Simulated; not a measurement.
Db II, configuration [Rn] 5f14 6d1 7s1 7p2 (not the ground configuration).

Method: scalar-relativistic Kohn-Sham, BLYP, spin-unpolarised, spherical densities, point nucleus; computed with a radial shooting solver on a logarithmic mesh with Libxc functionals.

Energy parts (eV):
| part | energy |
|---|---|
| total | -1075407.14 |
| kinetic | 1366893.69 |
| electron-nucleus | -2814965.38 |
| Hartree | 389134.47 |
| exchange-correlation | -16469.92 |

Orbitals (lengths in bohr, moments of r in powers of bohr; r(90%) holds 90 % of the orbital's charge):
1s: occ. 2; eigenvalue (eV) -162403.4; <r^2> 0.0001740; <r> 0.01100; <r^4> 9.178e-08; r(90%) 0.0207
2s: occ. 2; eigenvalue (eV) -32063.96; <r^2> 0.002556; <r> 0.04617; <r^4> 0.00001169; r(90%) 0.0727
2p: occ. 6; eigenvalue (eV) -25015.67; <r^2> 0.002515; <r> 0.04521; <r^4> 0.00001275; r(90%) 0.0743
3s: occ. 2; eigenvalue (eV) -8434.921; <r^2> 0.01651; <r> 0.1199; <r^4> 0.0004134; r(90%) 0.177
3p: occ. 6; eigenvalue (eV) -6537.403; <r^2> 0.01901; <r> 0.1279; <r^4> 0.0005656; r(90%) 0.192
3d: occ. 10; eigenvalue (eV) -5246.987; <r^2> 0.01607; <r> 0.1173; <r^4> 0.0004478; r(90%) 0.181
4s: occ. 2; eigenvalue (eV) -2323.005; <r^2> 0.07432; <r> 0.2566; <r^4> 0.007869; r(90%) 0.367
4p: occ. 6; eigenvalue (eV) -1708.442; <r^2> 0.09127; <r> 0.2836; <r^4> 0.01205; r(90%) 0.409
4d: occ. 10; eigenvalue (eV) -1216.688; <r^2> 0.09844; <r> 0.2928; <r^4> 0.01470; r(90%) 0.431
4f: occ. 14; eigenvalue (eV) -735.7550; <r^2> 0.09107; <r> 0.2806; <r^4> 0.01414; r(90%) 0.428
5s: occ. 2; eigenvalue (eV) -567.7413; <r^2> 0.2955; <r> 0.5141; <r^4> 0.1215; r(90%) 0.724
5p: occ. 6; eigenvalue (eV) -367.8445; <r^2> 0.3899; <r> 0.5894; <r^4> 0.2152; r(90%) 0.836
5d: occ. 10; eigenvalue (eV) -195.0719; <r^2> 0.5165; <r> 0.6747; <r^4> 0.3973; r(90%) 0.977
5f: occ. 14; eigenvalue (eV) -37.3590; <r^2> 0.9558; <r> 0.8957; <r^4> 1.729; r(90%) 1.39
6s: occ. 2; eigenvalue (eV) -98.4192; <r^2> 1.362; <r> 1.105; <r^4> 2.643; r(90%) 1.56
6p: occ. 6; eigenvalue (eV) -50.5144; <r^2> 2.192; <r> 1.397; <r^4> 7.124; r(90%) 2.01
6d: occ. 1; eigenvalue (eV) -14.4009; <r^2> 5.289; <r> 2.139; <r^4> 47.51; r(90%) 3.24
7s: occ. 1; eigenvalue (eV) -16.2355; <r^2> 8.507; <r> 2.758; <r^4> 106.3; r(90%) 3.96
7p: occ. 2; eigenvalue (eV) -8.3938; <r^2> 16.42; <r> 3.824; <r^4> 402.7; r(90%) 5.54

The highest occupied level is 7p at -8.394 eV. Summed over all electrons, <r^2> = 87.26 bohr^2, which gives a Langevin (diamagnetic) susceptibility term of -69.1 x 10^-6 cm^3/mol.

The calculation behind this took 0.29 s of wall time on one thread (processor not recorded).
